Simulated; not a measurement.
Neutral thorium, 90 electrons, occupied as [Rn] 6d2 7s2.

Calculated with a radial shooting solver on a logarithmic mesh with Libxc functionals: scalar-relativistic Kohn-Sham, PBE, spin-polarised, spherical densities, point nucleus; open shells are filled with parallel spins first (spin-orbit coupling, left out, can overturn this in heavy ions).

Energy parts (hartree):
| part | energy |
|---|---|
| total | -26447.6302 |
| kinetic | 30866.1688 |
| electron-nucleus | -66734.7764 |
| Hartree | 9874.4358 |
| exchange-correlation | -453.4584 |

Orbitals (lengths in bohr, moments of r in powers of bohr; r(90%) holds 90 % of the orbital's charge):
orbital  occ.  eigenvalue (hartree)       <r^4>  r(90%)   <1/r>
1s up       1             -4044.769   2.192e-07  0.0260   118.3
1s down     1             -4044.769   2.192e-07  0.0260   118.3
2s up       1             -750.0242  0.00003037  0.0924   27.85
2s down     1             -750.0232  0.00003037  0.0924   27.85
2p up       3             -627.3082  0.00002715  0.0897   23.48
2p down     3             -627.3074  0.00002715  0.0897   23.48
3s up       1             -187.9772    0.001074   0.224   10.28
3s down     1             -187.9768    0.001074   0.224   10.28
3p up       3             -153.7326    0.001264   0.234   9.044
3p down     3             -153.7322    0.001264   0.234   9.044
3d up       5             -123.1095   0.0009743   0.220   8.413
3d down     5             -123.1088   0.0009743   0.220   8.413
4s up       1             -47.26167     0.02202   0.474   4.474
4s down     1             -47.26085     0.02202   0.474   4.474
4p up       3             -36.07119     0.03038   0.515   3.953
4p down     3             -36.07043     0.03038   0.515   3.953
4d up       5             -24.49523     0.03861   0.549   3.570
4d down     5             -24.49431     0.03861   0.549   3.570
4f up       7             -12.10194     0.04685   0.576   3.221
4f down     7             -12.10093     0.04684   0.576   3.221
5s up       1             -10.40744      0.4138   0.984   1.996
5s down     1             -10.40442      0.4139   0.984   1.996
5p up       3              -7.00064      0.6830    1.12   1.724
5p down     3              -6.99789      0.6830    1.12   1.724
5d up       5              -3.33768       1.457    1.35   1.420
5d down     5              -3.33527       1.452    1.35   1.420
6s up       1              -1.68882       9.977    2.18  0.8544
6s down     1              -1.67592       9.749    2.17  0.8593
6p up       3              -0.86564       23.75    2.71  0.6844
6p down     3              -0.84115       23.07    2.69  0.6910
6d up       2              -0.12687       235.9    4.80  0.4141
6d down     0              -0.09317       299.3    5.06  0.4055
7s up       1              -0.17291       498.6    5.82  0.3137
7s down     1              -0.14564       591.8    6.08  0.3023

The highest occupied level is 6d up at -3.452 eV. For comparison, the ionisation energy in NIST's Atomic Spectra Database is 6.307 eV (measured). In exact Kohn-Sham theory the highest level is minus the ionisation energy, but local and semilocal functionals leave it too shallow, through self-interaction and a potential that decays too fast; potentials with the right tail come closer. The density falls to 0.001 e/bohr^3 at r = 5.45 bohr. Spin moment in Bohr magnetons: 2.

Timing: the run behind this took 0.26 s of wall time on one thread (processor not recorded).
